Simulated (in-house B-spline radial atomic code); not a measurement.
Configurations of the berkelium ion Bk⁺, with energies counted from [Rn] 5f9 7s1. Computed with an all-electron radial atomic-structure program (B-spline basis): Dirac-Hartree-Fock, average of configuration, Fermi nucleus of rms radius 5.81532 fm. Energies include first-order Breit, QED and recoil terms.

Occupations are held fixed; configurations that lie above the ionisation limit could autoionise.

```csv
configuration,E - E(ref) (eV),highest orbital,its <r> (bohr)
[Rn] 5f7 7s1 8d1 8g1,34.08,8g7/2,39.26
[Xe] 4f14 5d10 5f9 6s2 6p5 6g2,49.485,6g7/2,16.71
```

(1) Order these further configurations by energy, lowest first.
A. [Xe] 4f14 5d9 5f9 5g1 6s2 6p6 8p1
B. [Xe] 4f14 5d10 5f9 6s2 6p5 8s2
C. [Rn] 5f8 8g1 9s1

Answers

(1) C (25.37 eV), B (39.427 eV), A (148.32 eV).

Cost: 6 timed runs behind this needed 2 to 14 s of wall time each (median 6.8 s), on one thread (processor not recorded).
